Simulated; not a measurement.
Values are calculated unless marked as measured or tabulated.
All-electron atom: the iodine ion I3+ in [Kr] 4d9 5s2 5p2 5d1 (not the ground configuration).

Code: a radial shooting solver on a logarithmic mesh with Libxc functionals. Model: scalar-relativistic Kohn-Sham, LDA (Slater exchange, Perdew-Wang correlation), spin-polarised, spherical densities, finite nucleus; open shells are filled with parallel spins first (spin-orbit coupling, left out, can overturn this in heavy ions); Fermi nuclear charge, rms radius 4.75 fm.

Energy parts (hartree):
| part | energy |
|---|---|
| total | -7105.74977 |
| kinetic | 7456.57028 |
| electron-nucleus | -17120.87545 |
| Hartree | 2732.14859 |
| exchange-correlation | -173.59320 |

Orbitals (lengths in bohr, moments of r in powers of bohr; r(max) is where P^2 peaks):
| orbital | occ. | eigenvalue (hartree) | <r^2> | r(max) | <r> |
|---|---|---|---|---|---|
| 1s up | 1 | -1212.422 | 0.001006 | 0.01756 | 0.02725 |
| 1s down | 1 | -1212.417 | 0.001006 | 0.01756 | 0.02725 |
| 2s up | 1 | -188.8008 | 0.01622 | 0.09922 | 0.1173 |
| 2s down | 1 | -188.7844 | 0.01622 | 0.09922 | 0.1173 |
| 2p up | 3 | -169.7349 | 0.01283 | 0.07950 | 0.1025 |
| 2p down | 3 | -169.7202 | 0.01283 | 0.07950 | 0.1025 |
| 3s up | 1 | -39.41479 | 0.1131 | 0.2860 | 0.3145 |
| 3s down | 1 | -39.40158 | 0.1130 | 0.2860 | 0.3145 |
| 3p up | 3 | -33.23512 | 0.1132 | 0.2796 | 0.3124 |
| 3p down | 3 | -33.22089 | 0.1131 | 0.2796 | 0.3124 |
| 3d up | 5 | -23.95428 | 0.09862 | 0.2314 | 0.2887 |
| 3d down | 5 | -23.93713 | 0.09857 | 0.2315 | 0.2886 |
| 4s up | 1 | -8.23125 | 0.6118 | 0.6787 | 0.7360 |
| 4s down | 1 | -8.18335 | 0.6114 | 0.6786 | 0.7358 |
| 4p up | 3 | -6.27604 | 0.7022 | 0.7121 | 0.7853 |
| 4p down | 3 | -6.22765 | 0.7013 | 0.7120 | 0.7849 |
| 4d up | 5 | -3.40975 | 0.9406 | 0.7705 | 0.8986 |
| 4d down | 4 | -3.35864 | 0.9351 | 0.7704 | 0.8964 |
| 5s up | 1 | -1.91791 | 3.481 | 1.607 | 1.764 |
| 5s down | 1 | -1.83248 | 3.470 | 1.598 | 1.760 |
| 5p up | 2 | -1.43700 | 4.547 | 1.814 | 2.013 |
| 5p down | 0 | -1.34923 | 4.598 | 1.807 | 2.021 |
| 5d up | 1 | -0.81455 | 8.161 | 2.385 | 2.688 |
| 5d down | 0 | -0.74006 | 8.801 | 2.432 | 2.786 |

The highest occupied level is 5d up at -22.165 eV. The configuration is held as typed, so some empty levels lie below it. Spin moment in Bohr magnetons: 4. The density falls to 0.001 e/bohr^3 at r = 3.95 bohr. Summed over all electrons, <r^2> = 40.08 bohr^2, which gives a Langevin (diamagnetic) susceptibility term of -31.7 x 10^-6 cm^3/mol.

Timing: the calculation behind this took 0.27 s on one thread (processor not recorded).
